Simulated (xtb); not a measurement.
The xtb input:
```
$ xtb mol.xyz --gfn 2 --uhf 1 --vomega --json

# file mol.xyz
9

C     -1.24102663     0.21832096     0.05808953
C      0.04187806    -0.52789987     0.05079988
N      1.22703780     0.19702767    -0.12900707
H     -2.03841948    -0.41392474     0.44464473
H     -1.16376074     1.10673607     0.68627095
H     -1.54178267     0.55252764    -0.94477418
H      0.06280098    -1.52863019    -0.34799316
H      1.22149345     1.09300043     0.34134908
H      2.06529520    -0.33142950     0.07021572
```

### Question
What is the computed vertical ionisation energy (with the method's empirical shift) (xtb 6.7.1 with GFN2-xTB)?

### Answer
6.16 eV

### Question
Give the vertical electron affinity (with the method's empirical shift) at the level GFN2-xTB.

### Answer
-2.16 eV
